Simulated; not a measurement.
Valence configurations of neutral lawrencium (all share [Rn]). Method: scalar-relativistic Kohn-Sham, PBE, spin-unpolarised, spherical densities, point nucleus; computed with a radial shooting solver on a logarithmic mesh with Libxc functionals. Energies are relative to 5f14 7s2 7p1; eigenvalues in eV.

| valence | E (eV) | e(5f) | e(6d) | e(7p) | e(7s) |
|---|---|---|---|---|---|
| 5f14 6d0.5 7s2 7p0.5 | -0.408 | -12.931 | -2.082 | -1.499 | -5.866 |
| 5f14 7s2 7p1 | 0.000 | -14.325 | - | -1.897 | -6.574 |
| 5f14 7s1.5 7p1.5 | 2.384 | -15.283 | - | -2.249 | -7.112 |
| 5f14 6d1 7s1 7p1 | 3.675 | -13.507 | -2.586 | -1.859 | -6.318 |
| 5f14 7s1 7p2 | 4.858 | -16.198 | - | -2.572 | -7.607 |
| 5f13.5 6d0.5 7s2 7p1 | 6.226 | -16.973 | -3.573 | -1.977 | -6.933 |
| 5f14 6d2 7p1 | 7.438 | -12.916 | -2.355 | -1.874 | - |
| 5f13 6d1 7s2 7p1 | 13.463 | -19.576 | -4.158 | -2.034 | -7.236 |
| 5f13 7s2 7p2 | 16.194 | -22.711 | - | -2.832 | -8.697 |
| 5f11 6d1 7s2 7p3 | 63.846 | -36.700 | -10.879 | -3.779 | -11.186 |

NIST lists [Rn] 5f14 7s2 7p1 as the ground configuration; this level of theory puts 5f14 6d0.5 7s2 7p0.5 lower, by 0.408 eV. The energies are those of spherical spin-averaged densities, not of single terms.

Run times: 10 timed runs behind this needed 0.16 to 0.19 s of wall time each (median 0.17 s), on one thread (processor not recorded).
